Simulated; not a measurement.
Results of a calculation; reference values are marked as such.
Coherent X-ray form factor from a spherical all-electron density. Level of theory: Dirac Kohn-Sham, PBE, spin-unpolarised, spherical densities, finite nucleus; Fermi nuclear charge, rms radius of each element as measured or else 0.836 A^(1/3) + 0.57 fm (a radial shooting solver on a logarithmic mesh with Libxc functionals).

sin(theta)/lambda (1/angstrom)  f0 (electrons)
0.05                                   102.714
0.1                                     99.341
0.15                                    94.858
0.2                                     90.020
0.25                                    85.179
0.3                                     80.468
0.4                                     71.711
0.5                                     64.139
0.6                                     57.827
0.8                                     48.267
1                                       41.447
1.25                                    35.125
1.5                                     30.126
2                                       22.304

The species is in the configuration that NIST lists as its ground one. Which atom or ion scatters so?

Answer. The dubnium ion Db+, [Rn] 5f14 6d2 7s2. Extrapolating in s^2 from the first two rows gives f0(0) = 103.8, near the electron count 104; among species with that count, the fall with angle is slower the higher Z, and the table is that of Z = 105; from so few rows the species is fixed only to a neighbour or two.

The run behind this took 0.25 s of wall time on one thread (processor not recorded).
